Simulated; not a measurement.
Question: All-electron atom: Pu2+ in [Rn] 5f6. Calculated with a radial shooting solver on a logarithmic mesh with Libxc functionals: scalar-relativistic Kohn-Sham, r2SCAN, spin-polarised, spherical densities, finite nucleus; open shells are filled with parallel spins first (spin-orbit coupling, left out, can overturn this in heavy ions); meta-GGA in the generalised Kohn-Sham scheme; Fermi nuclear charge, rms radius 5.8948 fm. Some entries of the table are withheld. Estimate them.

orbital  occ.  eigenvalue (eV)  <1/r> (bohr^-1)
1s down     1        -122322.9            127.4
1s up       1        -122322.9            127.4
2s down     1        -23107.95            30.08
2s up       1        -23107.94            30.08
2p down     3        -19063.34            24.83
2p up       3        -19063.33            24.83
3s up       1        -5898.820            11.08
3s down     1        -5897.990            11.08
3p up       3        -4777.936            9.606
3p down     3        -4777.070            9.607
3d up       5        -3832.188            8.880
3d down     5        -3831.536            8.881
4s up       1        -1538.730            4.836
4s down     1        -1538.336            4.834
4p up       3        -1171.530            4.240
4p down     3        -1171.275            4.238
4d up       5        -810.3670            3.827
4d down     5        -810.0535            3.826
4f up       7        -432.4192            3.482
4f down     7        -431.7363            3.482
5s up       1        -354.9457            2.180
5s down     1        -352.5521            2.191
5p up       3        -241.1700            1.878
5p down     3        -237.7485            1.890
5d up       5        -122.5301            1.565
5d down     5        -118.1686            1.575
6s up       1              (1)           0.9317
6s down     1              (2)           0.9129
6p up       3         -37.3274              (3)
6p down     3         -34.5643              (4)
5f up       6         -16.3040           0.9903
5f down     0         -11.9179           0.9606

Answer: 
(1) 6s up eigenvalue (eV): -64.6909
(2) 6s down eigenvalue (eV): -60.7767
(3) 6p up <1/r> (bohr^-1): 0.7385
(4) 6p down <1/r> (bohr^-1): 0.7175

Time and hardware: the calculation behind this took 0.42 s on one thread (processor not recorded).
